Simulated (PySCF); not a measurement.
# A small calculation by hand: refractive index and permittivity of the vapour

In(Cl)3(SH2) (Cl3H2InS), SMILES S.[In]([Cl])([Cl])[Cl] (of its parts, which are bonded in the computed structure), neutral, multiplicity 1.

The structure is a stationary point at B3LYP-D3(BJ)/def2-SVP. The structure was generated by enumeration; whether it is a known compound was not checked. The def2 effective core potentials stand for the cores of In; spin–orbit coupling is left out.

PySCF with B3LYP/def2-TZVP gives a mean static polarisability of 95.3 bohr³ and a dipole moment of 4.21 D. Take an ideal gas at 298.15 K and 1 bar, whether or not the substance is that volatile.

Q: Work out n − 1 in the optical limit and the static ε − 1.

A: 
Polarisability volume α' = 95.3 × 0.148185 = 14.12 Å³. Number density N = p/kT = 2.43e-5 Å⁻³.
Dilute limit of Lorentz–Lorenz: n − 1 = 2π N α' = 0.0022.
Orientation term of Debye: μ²/(3kT) = 8.098 Å³ × μ²(D²) = 143.53 Å³.
ε − 1 = 4π N (α' + μ²/3kT) = 0.048. Orientation of the dipole supplies 91 % of the static response; it can't follow optical fields. Vibrational polarisation and dispersion are left out.
